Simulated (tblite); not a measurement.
Compound: C4H7FSe.
Atom-mapped SMILES: `[CH3:1]/[C:2](=[CH:3]\[F:4])[CH2:5][SeH:6]` (hydrogens: H7, H8, H9 on C1; H10 on C3; H11, H12 on C5; H13 on Se6)

Computed with GFN2-xTB (tblite), gas phase: L-BFGS steps from a force-field or distance-geometry start until the largest atomic force falls under 0.01 eV/Å.

Step 17: E = -544.4075 eV
```
atom  x, y, z in Å  |  force x, y, z in eV/Å
C1     -1.2281   -0.7383    0.4429    0.050   0.018  -0.031
C2     -0.2429    0.1728   -0.2284   -0.028  -0.023   0.019
C3     -0.5424    1.4301   -0.5293    0.036  -0.025  -0.026
F4     -1.7593    1.9480   -0.2783    0.044   0.012   0.016
C5      1.0937   -0.3737   -0.5859   -0.081   0.036   0.011
Se6     2.1433   -1.0254    0.9774   -0.073   0.047   0.008
H7     -0.9019   -1.7708    0.3606    0.005  -0.036   0.022
H8     -1.3215   -0.4854    1.4989    0.037  -0.010  -0.008
H9     -2.2120   -0.6351   -0.0085   -0.016   0.019  -0.004
H10     0.1124    2.1368   -1.0184   -0.034   0.019   0.033
H11     1.7094    0.3595   -1.1070    0.010  -0.019  -0.009
H12     0.9799   -1.2656   -1.2045    0.048  -0.039  -0.023
H13     2.1650    0.2476    1.6627    0.000   0.002  -0.008
```

Step 18: E = -544.4083 eV
```
atom  x, y, z in Å  |  force x, y, z in eV/Å
C1     -1.2279   -0.7397    0.4419    0.063   0.037  -0.022
C2     -0.2422    0.1720   -0.2275   -0.038  -0.023  -0.019
C3     -0.5417    1.4288   -0.5295    0.032  -0.001  -0.018
F4     -1.7578    1.9476   -0.2768    0.030   0.011   0.018
C5      1.0934   -0.3747   -0.5864   -0.080   0.044   0.007
Se6     2.1371   -1.0236    0.9781   -0.042   0.023   0.038
H7     -0.9009   -1.7722    0.3624   -0.006  -0.035   0.002
H8     -1.3185   -0.4860    1.4971    0.023  -0.007   0.022
H9     -2.2118   -0.6327   -0.0082   -0.013  -0.001  -0.005
H10     0.1120    2.1377   -1.0168   -0.025   0.007   0.030
H11     1.7107    0.3571   -1.1064    0.013   0.003  -0.018
H12     0.9794   -1.2646   -1.2071    0.045  -0.058  -0.020
H13     2.1638    0.2509    1.6615   -0.003  -0.002  -0.016
```

Step 19: E = -544.4090 eV
```
atom  x, y, z in Å  |  force x, y, z in eV/Å
C1     -1.2269   -0.7406    0.4408    0.041   0.028  -0.002
C2     -0.2421    0.1713   -0.2272   -0.032  -0.015  -0.054
C3     -0.5407    1.4277   -0.5297    0.012   0.019  -0.005
F4     -1.7560    1.9473   -0.2752    0.009   0.014   0.022
C5      1.0921   -0.3753   -0.5870   -0.040   0.023  -0.011
Se6     2.1310   -1.0221    0.9797   -0.023   0.001   0.050
H7     -0.9000   -1.7737    0.3639   -0.017  -0.021  -0.017
H8     -1.3156   -0.4870    1.4959    0.014  -0.001   0.037
H9     -2.2115   -0.6304   -0.0079   -0.001  -0.019  -0.001
H10     0.1111    2.1391   -1.0148   -0.002   0.004   0.018
H11     1.7122    0.3549   -1.1058    0.005   0.016  -0.019
H12     0.9799   -1.2647   -1.2093    0.039  -0.054  -0.006
H13     2.1620    0.2540    1.6589   -0.005   0.004  -0.013
```

Step 20: E = -544.4094 eV
```
atom  x, y, z in Å  |  force x, y, z in eV/Å
C1     -1.2256   -0.7408    0.4400    0.005   0.005   0.017
C2     -0.2424    0.1707   -0.2281   -0.017  -0.004  -0.069
C3     -0.5399    1.4274   -0.5299   -0.009   0.026   0.007
F4     -1.7545    1.9473   -0.2737   -0.007   0.018   0.026
C5      1.0905   -0.3756   -0.5878    0.007  -0.008  -0.029
Se6     2.1262   -1.0214    0.9821   -0.019  -0.011   0.042
H7     -0.8995   -1.7749    0.3648   -0.023  -0.003  -0.029
H8     -1.3132   -0.4879    1.4956    0.012   0.005   0.034
H9     -2.2111   -0.6289   -0.0075    0.010  -0.031   0.007
H10     0.1104    2.1405   -1.0129    0.019   0.007   0.005
H11     1.7135    0.3534   -1.1053   -0.005   0.017  -0.016
H12     0.9811   -1.2657   -1.2109    0.031  -0.037   0.010
H13     2.1601    0.2565    1.6559   -0.004   0.015  -0.005
```

Problem. Estimate the geometry and energy of step 21. (The exact step hangs on the optimiser's Hessian estimate; all steps are aligned on step 20, rigid shifts and turns removed.)

Solution. E = -544.4099 eV, largest force 0.073 eV/Å
```
atom  x, y, z in Å  |  force x, y, z in eV/Å
C1     -1.2242   -0.7410    0.4396   -0.031  -0.019   0.028
C2     -0.2431    0.1700   -0.2304    0.001   0.007  -0.066
C3     -0.5392    1.4274   -0.5299   -0.028   0.025   0.016
F4     -1.7532    1.9476   -0.2715   -0.018   0.021   0.028
C5      1.0891   -0.3760   -0.5891    0.050  -0.036  -0.040
Se6     2.1208   -1.0209    0.9854   -0.020  -0.016   0.025
H7     -0.8994   -1.7761    0.3651   -0.025   0.017  -0.037
H8     -1.3105   -0.4888    1.4960    0.014   0.009   0.018
H9     -2.2104   -0.6280   -0.0070    0.017  -0.038   0.017
H10     0.1100    2.1422   -1.0110    0.034   0.009  -0.007
H11     1.7147    0.3523   -1.1052   -0.015   0.013  -0.011
H12     0.9831   -1.2675   -1.2123    0.024  -0.016   0.025
H13     2.1579    0.2594    1.6525   -0.002   0.025   0.004
```

The energy changes by -0.0005 eV. The first-order estimate −F·Δx gives -0.0007 eV and the mean of the old and new forces, exact on a quadratic surface, -0.0005 eV. The step makes an angle of 62° with the force vector and moves no atom by more than 0.006 Å.

What follows is the cost of the whole relaxation. On an Arm Neoverse N1 with one thread, shared host with 64 logical CPUs at a one-minute load of 59, this took 0.7 s of wall time.
